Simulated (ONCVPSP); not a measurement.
## Cutoff test, Ta (Z = 73), ONCV

| Property | Result |
| --- | --- |
| Element | tantalum (Ta) |
| Generator | ONCVPSP 4.0.1 |
| Type | optimised norm-conserving Vanderbilt (ONCV) |
| Functional | LDA (Perdew-Zunger) |
| Relativity | fully relativistic |
| Frozen core | [Kr] 4d10 4f14 |
| Valence charge | 13 |
| Reference configuration | 5s2 5p6 5d3 6s2 |
| Partial waves | 5s+6s: rc 1.50 bohr, ncon 4, nbas 7, qcut 7.5 1/bohr, 2 projectors; 5p: rc 1.90 bohr, ncon 3, nbas 7, qcut 5.8 1/bohr, 2 projectors, debl 0.3 Ha; 5d: rc 1.50 bohr, ncon 4, nbas 8, qcut 6.2 1/bohr, local |
| Local potential | the d channel |
| Core correction | none |

Open shells are filled in proportion to 2j + 1.

In the p channel the program set the typed energies aside and used -1.363, 0.250 Ha (j = l + 1/2; the other j can differ).

Question: For each optimised wave give the share of its norm inside rc, the residual kinetic energy above qcut (Ha) and the cutoffs (Ha) for errors of 10, 1, 0.1 and 0.01 mHa per electron.

Answer:

| wave | norm inside rc | residual KE | 10 mHa | 1 mHa | 0.1 mHa | 0.01 mHa |
| --- | --- | --- | --- | --- | --- | --- |
| 5s | 0.866 | 4.4e-05 | 18.5 | 22.9 | 26.7 | 51.5 |
| 6s | 0.042 | 1.9e-05 | 14.7 | 20.8 | 25.2 | 31.6 |
| 5p j=3/2 | 0.888 | 2.8e-06 | 8.0 | 10.3 | 12.1 | 14.1 |
| p projector 2 j=3/2 | 0.098 | 1.5e-05 | 6.8 | 9.1 | 11.3 | 18.9 |
| 5p j=1/2 | 0.931 | 3.3e-06 | 9.6 | 12.2 | 14.2 | 16.3 |
| p projector 2 j=1/2 | 0.105 | 6.3e-06 | 8.2 | 10.8 | 13.0 | 15.0 |
| 5d j=5/2 | 0.243 | 2.0e-05 | 9.4 | 12.7 | 15.6 | 37.6 |
| 5d j=3/2 | 0.272 | 1.9e-05 | 10.1 | 13.4 | 16.4 | 37.0 |

The occupied waves need 23 Ha and 27 Ha for 1 and 0.1 mHa. Note: ghosts flagged at negative energy: p3/2 at -214.6 eV; GHOST(+) flagged for s at 422.9 eV. A true bound ghost makes a file unfit for plane-wave use. The potential misses its own reference levels by up to 0.4 eV.

Cost: the ONCVPSP run behind this needed 6.8 s (wall time) on one thread (processor not recorded).
